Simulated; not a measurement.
Np I, configuration [Rn] 5f4 6d1 7s(up 1, down 1). Method: scalar-relativistic Kohn-Sham, PBEsol, spin-polarised, spherical densities, point nucleus; open shells are filled with parallel spins first (spin-orbit coupling, left out, can overturn this in heavy ions); computed with a radial shooting solver on a logarithmic mesh with Libxc functionals.

Radial electron density D(r) = 4 pi r^2 rho(r):

```
   r/bohr * D(r) (the largest magnitude, 178, reaches the edge; | marks zero)
  0.00102 |      *
 0.001404 |          *
 0.001949 |               *
 0.002685 |                      *
 0.003697 |                             *
 0.005091 |                                    *
 0.007011 |                                        *
 0.009656 |                                        *
   0.0134 |                                     *
  0.01846 |                                    *
  0.02542 |                                          *
  0.03501 |                                                     *
  0.04821 |                                                      *
  0.06639 |                                             *
  0.09216 |                                                *
   0.1269 |                                                     *
   0.1748 |                                    *
   0.2407 |                                   *
   0.3315 |                                   *
   0.4565 |                 *
   0.6286 |            *
   0.8727 |        *
    1.202 |    *
    1.655 |  *
    2.279 |*
    3.139 *
    4.322 *
        6 *
    8.263 *
    11.38 *
```

D(r) has 4 maxima, at r = 0.00836, 0.0417, 0.116, 0.287 bohr, and minima at 0.0170, 0.0737, 0.205 bohr, inside which lie 1.84, 10.84, 30.09 electrons.

Timing: the calculation behind this needed 0.42 s (wall time) on one thread (processor not recorded).
